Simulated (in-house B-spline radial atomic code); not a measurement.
Configurations of Rn II (Rn+), with energies counted from [Xe] 4f14 5d10 6s2 (6p1/2)2 (6p3/2)3. Computed with a radial B-spline atomic code at the basis-set limit: Dirac-Hartree-Fock, average of each configuration as written, Fermi nucleus of rms radius 5.6915 fm. Energies include first-order Breit, QED and recoil terms.

Occupations are held fixed; configurations that lie above the ionisation limit could autoionise.

| configuration | E - E(ref) (eV) | highest orbital | its <r> (bohr) |
| --- | --- | --- | --- |
| [Xe] 4f14 5d10 6s2 (6p3/2)4 (9p1/2)1 | 25.137 | 9p1/2 | 17.94 |
| [Xe] 4f14 5d10 6s1 (6p1/2)1 (6p3/2)4 (6f5/2)1 | 38.557 | 6f5/2 | 14.2 |
| [Xe] 4f14 (5d3/2)4 (5d5/2)5 6s2 6p6 | 41.209 | 6p3/2 | 2.355 |
| [Xe] (4f5/2)6 (4f7/2)7 5d10 6s2 (6p1/2)1 (6p3/2)4 (10p3/2)1 | 242.79 | 10p3/2 | 26.54 |
| [Xe] (4f5/2)5 (4f7/2)8 5d10 6s2 (6p1/2)1 (6p3/2)4 (10g9/2)1 | 250.54 | 10g9/2 | 69.95 |
| [Kr] (4d3/2)4 (4d5/2)5 4f14 5s2 5p6 5d10 6s2 (6p1/2)2 (6p3/2)3 (10d3/2)1 | 550.89 | 10d3/2 | 33.38 |
| [Kr] (4d3/2)4 (4d5/2)5 4f14 5s2 5p6 5d10 6s2 (6p1/2)1 (6p3/2)4 (6g9/2)1 | 555.36 | 6g9/2 | 21.98 |

**Question.** Order these further configurations by energy, lowest first.
A. [Xe] 4f14 (5d3/2)4 (5d5/2)5 6s2 (6p1/2)2 (6p3/2)3 (9g9/2)1
B. [Kr] (4d3/2)3 (4d5/2)6 4f14 5s2 5p6 5d10 6s2 6p6
C. [Kr] (4d3/2)3 (4d5/2)6 4f14 5s2 5p6 5d10 6s2 (6p1/2)1 (6p3/2)4 7s1
D. [Xe] 4f14 5d10 6s2 (6p1/2)2 (6p3/2)2 8s1
E. [Xe] 4f14 5d10 6s1 6p6

**Answer.** D (13.952 eV), E (18.175 eV), A (60.111 eV), B (561.59 eV), C (577.04 eV).

**Question.** How far above the reference does [Xe] 4f14 5d10 6s1 (6p1/2)1 (6p3/2)4 (9g7/2)1 lie?

**Answer.** 40.183 eV; its least bound orbital is 9g7/2 with <r> = 55.7 bohr.

**Question.** How far above the reference does [Xe] (4f5/2)5 (4f7/2)8 5d10 6s2 (6p1/2)2 (6p3/2)3 (8d5/2)1 lie?

**Answer.** 243.97 eV; its least bound orbital is 8d5/2 with <r> = 16.14 bohr.

**Question.** How far above the reference does [Xe] 4f14 5d10 6s2 (6p1/2)1 (6p3/2)4 lie?

**Answer.** 3.9212 eV; its least bound orbital is 6p3/2 with <r> = 2.428 bohr.

Time and hardware: 16 timed runs behind this needed 1.8 to 9.8 s of wall time each (median 4 s), on one thread (processor not recorded).
